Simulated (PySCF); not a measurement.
Ga2(mu-H)2(Me)4 (C₄H₁₄Ga₂), SMILES [CH3][GaH][CH3].[CH3][GaH][CH3] (of the two monomers; the molecule is their bridged dimer), neutral, multiplicity 1.

Geometry: B3LYP-D3(BJ)/def2-SVP. The isomer is the one that the SMILES or the coordinates give; other isomers of the formula were not compared.

Computed with PBE/def2-SVP (PySCF).

Symmetry labels are those of the subgroup D2h that the program uses (full group D2h).

Task: List the valence orbital energies around the gap with their symmetry. (Estimate from the structure and the level; the computed values follow.)

Result: 
| orbital | symmetry | energy (eV) |
|---|---|---|
| HOMO−7 | B1g | -9.21 |
| HOMO−6 | Au | -9.20 |
| HOMO−5 | B3g | -9.10 |
| HOMO−4 | B1u | -8.85 |
| HOMO−3 | B3u | -7.24 |
| HOMO−2 | Ag | -6.74 |
| HOMO−1 | B2u | -6.68 |
| HOMO | B3g | -6.34 |
| LUMO | B2g | -0.78 |
| LUMO+1 | B1u | -0.19 |
| LUMO+2 | Ag | 0.20 |
| LUMO+3 | B2u | 0.68 |
